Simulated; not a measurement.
Reactions of CH₄Cl₂OSi, SMILES `CO[SiH](Cl)Cl`.

Calculated with an electronic-structure code (gas phase, PBE0-D4/def2-TZVP geometries, no zero-point term in ΔE). CBS: MP2 limit from def2 TZ/QZ plus the TZ coupled-cluster correction, frozen cores. This one scheme is used for every species, atoms too. Open shells (•) are unrestricted, without spin–orbit coupling. Spin–orbit coupling would lower the free atoms: a little for C, Cl, O, Si. For Ge outer-core shells are correlated without core-valence functions, so the limit isn't a true one: a few kJ/mol of doubt a bond, and 10 to 20 or more in all where bonds break to atoms. Scalar relativity is left out up to krypton. One conformer a species, not always the lowest.

Problem. Order these by ΔE at CCSD(T)/CBS, lowest first. (Estimate.)
A. `CO[SiH](Cl)Cl` → C• + 2 Cl• + 4 H• + O• + Si•
B. `CO[SiH](Cl)Cl` + HCl → `Cl[SiH](Cl)Cl` + CH₃OH
C. `CO[SiH](Cl)Cl` + CH₃NH₂ → `CN[SiH](Cl)OC` + HCl
D. `CO[SiH](Cl)Cl` + H₂ → `CO[SiH2]Cl` + HCl
E. `CO[SiH](Cl)Cl` + `[OH][GeH3]` → `Cl[SiH](Cl)[O][GeH3]` + CH₃OH
F. `CO[SiH](Cl)Cl` + `CC` → `CC[SiH](Cl)Cl` + CH₃OH
G. `CO[SiH](Cl)Cl` + CH₃OH → `CO[SiH](Cl)OC` + HCl
H. `CO[SiH](Cl)Cl` → `Cl[SiH2]Cl` + `C=O`

Solution. E (-0.19 eV), G (-0.06 eV), B (+0.22 eV), C (+0.35 eV), D (+0.92 eV), F (+1.14 eV), H (+2.32 eV), A (+34.01 eV).

Largest T1 diagnostic: 0.015, for `C=O`.

Wall-clock times of runs on species here (2 to 14 atoms): PBE0-D4/def2-TZVP relaxation (15 runs), 0.15 s to 1.9 min each on 2 to 4 threads, plus one NVIDIA H100 GPU for 2 of the runs; PBE0-D4/def2-TZVP vibrational analysis (12 runs), 0.15 s to 2.5 min each on 2 to 4 threads. They ran on various AMD EPYC, Arm Neoverse and Intel Xeon processors (where recorded). Some hosts and some GPUs were shared with other jobs. The program was a development build.
